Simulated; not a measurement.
Q: Coulomb parameter of the 3d shell of the manganese ion Mn2+ in the model configuration [Ar] 3d3.5 4s1.5, as a second difference U = [E(n + 0.5) + E(n - 0.5) - 2 E(n)] / (0.5)^2 with all orbitals relaxed. "Bare": the charge of the atom changes with n. "Screened": the 4s shell takes up the change at fixed total charge, which measures U(3d,3d) + U(4s,4s) - 2 U(3d,4s). Calculated with a radial shooting solver on a logarithmic mesh with Libxc functionals: scalar-relativistic Kohn-Sham, PBEsol, spin-unpolarised, spherical densities, finite nucleus; Fermi nuclear charge, rms radius 3.7057 fm. Estimate both.

A: U(bare) = 17.464 eV, U(screened by 4s) = 4.466 eV, against the Slater integral F0(3d,3d) = 24.241 eV with frozen orbitals.

Time and hardware: 5 timed runs behind this took 0.06 s of wall time each, on one thread (processor not recorded).
